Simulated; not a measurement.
`BO[SiH2]S`. Charge 0, multiplicity 1.

```xyz
9

B     0.548    1.321    1.178
O    -0.265    0.785    0.244
Si   -0.008   -0.413   -0.869
S    -0.760   -2.284   -0.208
H     1.691    0.954    1.263
H     0.097    2.164    1.899
H    -0.699    0.026   -2.099
H     1.445   -0.624   -1.071
H    -2.049   -1.929   -0.338
```

List the harmonic frequencies (cm⁻¹, unscaled) at PBE0-D4/def2-TZVP. (An estimate is asked.)

Computed: 45, 169, 205, 229, 309, 514, 531, 737, 764, 807, 893, 935, 1022, 1059, 1226, 1382, 2247, 2266, 2540, 2639, 2709.

Is this a minimum?

Yes, all 21 modes are real.

Give the ideal-gas thermochemistry at 298.15 K and 1 bar (rigid rotor, harmonic oscillator; point group C1, symmetry number 1).

Zero-point energy 138.9 kJ/mol; H(298) − E = 158.8 kJ/mol; entropy 338.4 J/(mol·K), of which translation 165.3, rotation 109.5, vibration 63.7; G(298) − E = 57.9 kJ/mol. Modes under 100 cm⁻¹ are hindered rotations or soft bends, so the harmonic entropy is rough.

Wall times of runs on this molecule (9 atoms): PBE0-D4/def2-TZVP relaxation, 58 s; PBE0-D4/def2-TZVP vibrational analysis, 2.5 min. They ran on 2 threads of Intel Xeon Platinum 8175M. The hosts were shared with other jobs. The program was a development build.
